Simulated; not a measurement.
**Ligand exchange: C3H7ClMg + C2H4ClF → C3H7FMg + C2H4Cl2**

Species: C3H7ClMg `C[CH](C)[Mg][Cl]`, singlet; C2H4ClF `FCCCl`, singlet; C3H7FMg `C[CH](C)[Mg][F]`, singlet; C2H4Cl2 (1,2-dichloroethane) `ClCCCl`, singlet. The partners trade Cl for F: Mg–Cl and C–F bonds give way to Mg–F and C–Cl.

Shapes, held fixed at every level: PBE0-D4/def2-TZVP. Flexible molecules stand in one conformer, not always the lowest. Programs: an electronic-structure code. The zero-point and thermal change to 298 K, harmonic and unscaled (PBE0-D4/def2-TZVP), is -2.2 kJ/mol.

(1) Estimate ΔH(298 K) of this reaction.

## Answers

(1) The highest level, CCSD(T)/def2-TZVPP, gives ΔH(298 K) = +2.2 kJ/mol; the levels span +2.2 to +37.5. That is about zero within the method's error. The column of differences is taken from that level and isn't an error. No measured value is set beside it here. Correlated rows may include outer-core shells of Mg, which these sets cover unevenly. Core time is wall time times threads, on shared x86 and Arm servers, and rough.

```tsv
level	kind	ΔH(298 K) (kJ/mol)	less CCSD(T)/def2-TZVPP	core time (sum over the molecules)
HF/def2-SVP	Hartree–Fock	+37.5	+35.3	–
HF/def2-TZVPP	Hartree–Fock	+31.7	+29.5	–
B3LYP-D4/def2-TZVPP	global hybrid	+2.4	+0.2	52 s
BHLYP-D4/def2-TZVPP	global hybrid	+11.4	+9.2	35 s
PBE0-D4/def2-TZVPP	global hybrid	+5.7	+3.5	33 s
CCSD(T)/def2-SVP	coupled cluster or CI	+7.9	+5.7	75 s
CCSD(T)/def2-TZVPP	coupled cluster or CI	+2.2	0.0	36 min
```

Timing: 24 timed runs behind this (inputs of 8 to 12 atoms) took 0.8 s to 4.7 min of wall time each (median 3.7 s), on 4 threads of various Arm Neoverse and Intel Xeon processors. Of these: PBE0-D4/def2-TZVPP single point (4 runs), 0.8 to 3 s each; CCSD(T)/def2-TZVPP single point (4 runs), 9.5 s to 4.7 min each. Each time covers all that its run computed. The hosts were shared, and the program was a development build.
